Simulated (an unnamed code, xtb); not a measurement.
PBE against CCSD(T) for SiHCl, multiplicity 1. Each level is taken at its own relaxed geometries (xtb for GFN1-xTB, GFN2-xTB; the unnamed code for the rest; where no basis is named, def2-TZVP; correlated levels with the program's default frozen cores; DFT functionals carry a dispersion term only where D3 is named; B3LYP without a tag has the VWN-RPA local term).

The structure compared is the lowest at CCSD(T) among those that both levels reach and that pass the checks made (modes over 15 cm⁻¹, clear bonding, no singlet with degenerate open orbitals and, where defined, T1 under 0.022 for singlets or 0.03 for open shells and <S²> within 0.1 of the pure value). Its geometry at PBE:

```xyz
3

Si     0.3530    -0.0900     0.7503
H      1.0451    -0.4964    -0.5690
Cl    -1.3981     0.5865    -0.1814
```
Charge 0, spin multiplicity 1.

```tsv
quantity	GFN1-xTB	GFN2-xTB	B3LYP/6-31G*	PBE	CCSD(T)
mean Cl–Si bond (Å)	2.049	2.063	2.111	2.096	?
mean Si–H bond (Å)	1.504	1.484	1.533	1.544	?
highest mode (cm⁻¹)	1920	2066	2030	1937	?
harmonic zero-point energy (kcal/mol)	4.61	4.60	4.79	4.60	?
```

Task: Estimate the withheld CCSD(T) values from the levels shown.

Result: 
- mean Cl–Si bond (Å), CCSD(T): 2.084
- mean Si–H bond (Å), CCSD(T): 1.520
- highest mode (cm⁻¹), CCSD(T): 2061
- harmonic zero-point energy (kcal/mol), CCSD(T): 4.88

PBE − CCSD(T): mean Cl–Si bond (Å) +0.012; mean Si–H bond (Å) +0.024; highest mode (cm⁻¹) -124; harmonic zero-point energy (kcal/mol) -0.28.

The ab initio and DFT runs are restricted. Only some starts were tried; other isomers or loose complexes may lie lower. Modes are matched by rank, not by symmetry. 

CCSD(T) is a level with limits of its own, so these are differences from it and not errors. Differences are taken before rounding.
CCSD(T): The log notes that the restricted HF determinant, a minimum among restricted ones, is lowered by spin polarisation, as is common in HF with low-lying triplets, stretched bonds or diradicals.
Bonds are judged by distance (1.2 times the sum of covalent radii, 1.32 for bridging hydrogen, 1.5 where pieces are held stiffly; atoms across a flat four-ring of two O, N, S or halogen bridges, and doubly bridged s-block atoms, are not joined).
